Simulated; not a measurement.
Program: an electronic-structure code.

The input (input.yaml):

```yaml
crystal:
  lattice:
    - [7.398, 0.0, 0.0]
    - [-3.699, 6.406856, 0.0]
    - [0.0, 0.0, 12.0]
  atoms:
    - { symbol: C, position: [-0.00519859, 0.00351148, 0.08448538] }
    - { symbol: C, position: [0.21474091, 0.11143676, 0.07726391] }
    - { symbol: C, position: [-0.00636017, 0.33416743, 0.0724894] }
    - { symbol: C, position: [0.21559738, 0.44519733, 0.07203525] }
    - { symbol: C, position: [-0.00530197, 0.66647893, 0.08456867] }
    - { symbol: C, position: [0.21490848, 0.77820608, 0.07744089] }
    - { symbol: C, position: [0.3273845, 0.00106191, 0.07888859] }
    - { symbol: C, position: [0.54894539, 0.11181805, 0.07837734] }
    - { symbol: C, position: [0.32658657, 0.33421318, 0.07255683] }
    - { symbol: C, position: [0.549345, 0.44617398, 0.07712704] }
    - { symbol: C, position: [0.32672261, 0.66738281, 0.07272371] }
    - { symbol: C, position: [0.54933426, 0.77818974, 0.07749707] }
    - { symbol: C, position: [0.65973986, 0.00105268, 0.07896463] }
    - { symbol: C, position: [0.88276058, 0.11140712, 0.0772337] }
    - { symbol: C, position: [0.65976462, 0.33349198, 0.07851376] }
    - { symbol: C, position: [0.8828802, 0.44619495, 0.07704024] }
    - { symbol: C, position: [0.6578163, 0.66643635, 0.08472827] }
    - { symbol: C, position: [0.88256638, 0.77895458, 0.11908248] }
    - { symbol: O, position: [0.88956686, 0.79287843, 0.24392478] }
    - { symbol: H, position: [0.82317143, 0.65064574, 0.27255747] }
magnetization:
  spin_polarized: true
basis:
  ecutwfc: 420.0
kpoints:
  mp_grid: { grid: [2, 2, 1] }
hamiltonian:
  xc: pbe
scf:
  occupations: { method: gaussian, width: 0.02 }
  lower_state_search: "off"
  max_iter: 84
neb:
  images: 6
  f_tol: 0.05
  max_iterations: 8
  order_check: false
  climbing: immediate
  final_atoms:
    - { symbol: C, position: [-0.00885037, -0.00023032, 0.08472827] }
    - { symbol: C, position: [0.21589971, 0.11228791, 0.11908248] }
    - { symbol: C, position: [-0.00692681, 0.33438601, 0.07896463] }
    - { symbol: C, position: [0.21609391, 0.44474045, 0.0772337] }
    - { symbol: C, position: [-0.00690205, 0.66682531, 0.07851376] }
    - { symbol: C, position: [0.21621353, 0.77952828, 0.07704024] }
    - { symbol: C, position: [0.32803136, -0.00018774, 0.08456867] }
    - { symbol: C, position: [0.54824181, 0.11153941, 0.07744089] }
    - { symbol: C, position: [0.32813474, 0.33684481, 0.08448538] }
    - { symbol: C, position: [0.54807424, 0.44477009, 0.07726391] }
    - { symbol: C, position: [0.32697316, 0.66750076, 0.0724894] }
    - { symbol: C, position: [0.54893071, 0.77853066, 0.07203525] }
    - { symbol: C, position: [0.66005594, 0.00071614, 0.07272371] }
    - { symbol: C, position: [0.88266759, 0.11152307, 0.07749707] }
    - { symbol: C, position: [0.66071783, 0.33439524, 0.07888859] }
    - { symbol: C, position: [0.88227872, 0.44515138, 0.07837734] }
    - { symbol: C, position: [0.6599199, 0.66754651, 0.07255683] }
    - { symbol: C, position: [0.88267833, 0.77950731, 0.07712704] }
    - { symbol: O, position: [1.22290019, 1.12621176, 0.24392478] }
    - { symbol: H, position: [1.15650476, 0.98397907, 0.27255747] }
  optimiser: quickmin
```

Command:

```bash
$ dft run input.yaml --threads 2 --pin off --max-ram 5120MiB --backend cpu --events-out ev --progress --plain --runs-dir out
```

**Question.** Does this input run?

**Answer.** The input was rejected before any iteration.

```
Error: YAML parse error: error: line 66 column 14: unknown variant `quickmin`, expected one of quadratic_models, fire, lbfgs
  --> <input>:66:14
   |
64 |     - { symbol: O, position: [1.22290019, 1.12621176, 0.24392478] }
65 |     - { symbol: H, position: [1.15650476, 0.98397907, 0.27255747] }
66 |   optimiser: quickmin
   |              ^ unknown variant `quickmin`, expected one of quadratic_models, fire, lbfgs
67 | checkpoint: { write: ck, compress: false, write_wavefunctions: false, write_ev…
```

The PBE path search behind this (20 atoms in its input) lasted 0.02 s of wall time on 2 threads of Intel Xeon Platinum 8259CL (Skylake/Cascade Lake). The host was shared, so the time is rough. The program was a development build.
